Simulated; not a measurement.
Task: Spin polarisation of the 6d2 shell in Db+. Start: [Rn] 5f14 6d(up 1, down 1) 7s2; electrons of 6d are moved from spin down to spin up, other shells keep equal spins. Calculated with a radial shooting solver on a logarithmic mesh with Libxc functionals: non-relativistic Kohn-Sham, BLYP, spin-polarised, spherical densities, point nucleus. Estimate the energy gained and the exchange splitting at a moment of 2 Bohr magnetons.

Result: At moment 2 the spin-polarisation energy is -0.518 eV and the 6d exchange splitting 1.024 eV, that is 0.512 eV per Bohr magneton; E = -I m^2/4 would give I = 0.518 eV.

Cost: of two timed runs behind this, the shorter needed 0.27 s of wall time and the longer 0.29 s, on one thread (processor not recorded).
